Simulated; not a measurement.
Several starts with the same atoms were relaxed. [AlFCl]+. Multiplicity 1 throughout.

Calculation: PBE/def2-TZVP, restricted.

```
      start  first stationary point     final structure  point group  ΔE (kcal/mol)
-  --------  ----------------------  ------------------  -----------  -------------
A  bent 150                 minimum  same bonds, linear          C∞v            0.0
B   bent 90                 minimum  same bonds, linear          C∞v            0.0
C    linear                 minimum  same bonds, linear          C∞v            0.0
D  bent 120                 minimum  same bonds, linear          C∞v            0.0
```

ΔE is the electronic energy of the final structure above the lowest one found. Bonds are judged by distance (1.2 times the sum of covalent radii, 1.32 for bridging hydrogen, 1.5 where pieces are held stiffly; atoms across a flat four-ring of two O, N, S or halogen bridges, and doubly bridged s-block atoms, are not joined). A few starts can't show that the lowest structure is among them.
